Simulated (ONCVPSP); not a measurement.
## PBE ONCV dataset for Cm (Z = 96), fully relativistic all-electron reference.

| Item | Value |
| --- | --- |
| Element | Cm |
| Generator | ONCVPSP 4.0.1 |
| Type | optimised norm-conserving Vanderbilt (ONCV) |
| Functional | PBE |
| Relativity | fully relativistic |
| Frozen core | [Xe] 4f14 5d10 |
| Valence charge | 18 |
| Reference configuration | 5f7 6s2 6p6 6d1 7s2 |
| Partial waves | 6s+7s: rc 2.55 bohr, ncon 5, nbas 9, qcut 5.6 1/bohr, 2 projectors; 6p: rc 2.65 bohr, ncon 3, nbas 7, qcut 5.9 1/bohr, 2 projectors, debl 0.3 Ha; 6d: rc 3.80 bohr, ncon 4, nbas 9, qcut 4.8 1/bohr, 2 projectors, debl 4 Ha; 5f: rc 1.30 bohr, ncon 4, nbas 8, qcut 10.8 1/bohr, 1 projector |
| Local potential | polynomial inside 1.20 bohr (lpopt 3, dvloc0 0 Ha) |
| Core correction | Teter function, fcfact 5.75, rcfact 1.65 |

Open shells are filled in proportion to 2j + 1.

In the p channel the program set the typed energies aside and used -0.851, 0.250 Ha (j = l + 1/2; the other j can differ).

All-electron outer shells of the reference configuration (PBE, scalar-relativistic, ld1.x):

| shell | level (eV) | outermost node (bohr) | outermost maximum (bohr) |
| --- | --- | --- | --- |
| 5d | -121.04 | 0.40 | 0.73 |
| 6s | -56.05 | 0.72 | 1.23 |
| 6p | -25.95 | 0.82 | 1.49 |
| 5f | -6.80 | 0.40 | 0.91 |
| 7s | -4.53 | 1.60 | 3.23 |
| 6d | -2.01 | 0.98 | 2.25 |

(1) Estimate the cutoffs (Ha) at which the residual kinetic energy of the hardest occupied pseudo-wave falls to 1 and 0.1 mHa per electron.

(2) What does a ghost test show?

(3) Which valence shell sets the plane-wave cutoff?

## Answers

(1) 54 Ha and 99 Ha.

(2) Ghosts flagged at negative energy: s at -38.8 eV; GHOST(+) flagged for p3/2 at 44.9 eV, d3/2 at 57.6 eV, p1/2 at 81.2 eV, d5/2 at 112.5 eV, d3/2 at 112.6 eV. A true bound ghost makes a file unfit for plane-wave use.

(3) 5f: 54 Ha for 1 mHa per electron, against 11 Ha for 6s.

Its largest configuration-test error is -73 meV (5f7 6s2 6p6 6d1 7s0). 1 of 4 tests not solved or not reliable.

Run time: the ONCVPSP run behind this needed 9 s (wall time) on one thread (processor not recorded).
